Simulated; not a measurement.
A set of 12 reactions (redistribution), with CCSD(T)/CBS values in kJ/mol:

```csv
reaction,ΔE
`FCS[SiH2]Cl` + `O[SiH](O)S[SiH3]` → `O[SiH](O)S[SiH2]Cl` + `FCS[SiH3]`,0.2
`[NH2][GeH]([OH])[CH2]F` + `F[SiH2][SnH3]` → `[NH2][GeH]([OH])[F]` + `FC[SiH2][SnH3]`,30.2
`O[SiH2]O[SiH2][SiH3]` + `F[SiH2][SiH3]` → `[SiH3]O[SiH2][SiH3]` + `O[SiH](F)[SiH3]`,3.4
`BCS[SiH2]F` + `FCS[SiH3]` → `F[SiH2]S[SiH3]` + `BCSCF`,-21.2
`C[CH](C)[AlH][SH]` + `FC([SiH3])[TeH]` → `F[CH]([SiH3])[AlH][SH]` + `CC(C)[TeH]`,-16.1
`[CH3][SnH]([AlH2])[SiH3]` + `F/C(Cl)=C\[SiH3]` → `F/[C]([AlH2])=C\[SiH3]` + `[CH3][SnH]([SiH3])[Cl]`,-125.7
`C[Te]C=N` + `OB(O)[SiH2]F` → `C[Te]B(O)O` + `N=C[SiH2]F`,-79.8
`O[SiH2][SiH](O)[SiH3]` + `C[SiH](F)[O][AlH2]` → `O[SiH]([SiH3])[O][AlH2]` + `C[SiH](F)[SiH2]O`,20.8
`O[SiH2][SiH](O)[SiH3]` + `F[SiH3]` → `O[SiH](F)[SiH3]` + `O[SiH2][SiH3]`,-23.2
`[CH3][Sn][NH2]` + `SC1=C[SiH2]1` → `[CH3][Sn][SH]` + `NC1=C[SiH2]1`,-50.3
`O[SiH2]O[SiH](Cl)Cl` + `C[Si]Cl` → `Cl[SiH2]O[SiH](Cl)Cl` + `C[Si]O`,8.2
`OC[SiH]1C[SiH2]1` + `CB[NH][AlH2]` → `[AlH2][SiH]1C[SiH2]1` + `CBNCO`,17.5
```

Calculated with an electronic-structure code (gas phase, PBE0-D4/def2-TZVP geometries, no zero-point term in ΔE). CBS: MP2 limit from def2 TZ/QZ plus the TZ coupled-cluster correction, frozen cores. This one scheme is used for every species. Double bonds are as drawn, so ΔE can hold a change between cis and trans. DFT in def2-TZVPP. Elements past krypton have def2 core potentials. For Ge, Sn, Te outer-core shells are correlated without core-valence functions, which leaves a few kJ/mol of doubt a bond. Scalar relativity is left out up to krypton. Each species was taken in one conformer, which may not be the lowest. Close contacts that the SMILES don't draw, and that count in the energies: H···Si 1.64 Å in `OC[SiH]1C[SiH2]1`; H···Al 1.95 Å in `CB[NH][AlH2]`.

**Question.** Give the mean, mean absolute and largest difference (level minus CCSD(T)/CBS, kJ/mol) for: PBE-D4, r2SCAN-D4, ωB97X-V, ωB97M-V, B2PLYP, r2SCAN, PBE0, HF/def2-TZVPP, MP2/def2-TZVPP, CCSD/def2-TZVPP, CCSD(T)/def2-TZVPP, HF/def2-QZVPP, MP2/def2-QZVPP, SCS-MP2/def2-QZVPP. (An estimate is asked.)

**Answer.** Computed: 
```json
{"level": "PBE-D4", "mean": "0.9", "mean absolute": "6.7", "largest": "21.3"}
{"level": "r2SCAN-D4", "mean": "-0.3", "mean absolute": "3.6", "largest": "-9.1"}
{"level": "ωB97X-V", "mean": "-1.4", "mean absolute": "2.3", "largest": "-6.8"}
{"level": "ωB97M-V", "mean": "0.1", "mean absolute": "2.6", "largest": "14.2"}
{"level": "B2PLYP", "mean": "-0.3", "mean absolute": "1.6", "largest": "5.3"}
{"level": "r2SCAN", "mean": "-0.4", "mean absolute": "3.8", "largest": "-9.2"}
{"level": "PBE0", "mean": "-1.0", "mean absolute": "5.9", "largest": "16.6"}
{"level": "HF/def2-TZVPP", "mean": "-5.1", "mean absolute": "5.8", "largest": "-22.9"}
{"level": "MP2/def2-TZVPP", "mean": "0.2", "mean absolute": "1.9", "largest": "5.8"}
{"level": "CCSD/def2-TZVPP", "mean": "-0.4", "mean absolute": "1.0", "largest": "2.6"}
{"level": "CCSD(T)/def2-TZVPP", "mean": "0.1", "mean absolute": "1.3", "largest": "6.1"}
{"level": "HF/def2-QZVPP", "mean": "-5.0", "mean absolute": "5.6", "largest": "-25.3"}
{"level": "MP2/def2-QZVPP", "mean": "0.2", "mean absolute": "1.5", "largest": "-3.8"}
{"level": "SCS-MP2/def2-QZVPP", "mean": "-0.1", "mean absolute": "1.5", "largest": "3.5"}
```

The largest T1 diagnostic in the set is 0.016, for `[CH3][Sn][NH2]` (customary mark 0.02).

CCSD(T)/CBS is a level of theory with its own doubt, and the functionals carry their triple-zeta basis error, so these figures describe this set and don't rank the functionals.

Wall-clock times of runs on species here (5 to 14 atoms): PBE-D4/def2-TZVPP single point (45 runs), 0.65 to 10 s each on 2 to 4 threads, plus one NVIDIA H100 GPU for 2 of the runs; r2SCAN-D4/def2-TZVPP single point (45 runs), 1.4 to 18 s each on 2 to 4 threads, plus one NVIDIA H100 GPU for 2 of the runs; B97M-V/def2-TZVPP single point (31 runs), 2.8 to 25 s each on 2 to 4 threads; CCSD(T)/def2-QZVPP single point (3 runs), 4.2 to 13 s each on 2 threads, plus one NVIDIA H100 GPU for 2 of the runs; PBE0-D4/def2-TZVP relaxation (45 runs), 2.8 s to 7.6 min each on 2 to 4 threads, plus one NVIDIA H100 GPU for 3 of the runs; PBE0-D4/def2-TZVP vibrational analysis (31 runs), 7.5 s to 11 min each on 2 to 4 threads, plus one NVIDIA H100 GPU for one of the runs. They ran on various AMD EPYC, Arm Neoverse and Intel Xeon processors (where recorded). Some hosts and some GPUs were shared, so the times are rough. The program was a development build.
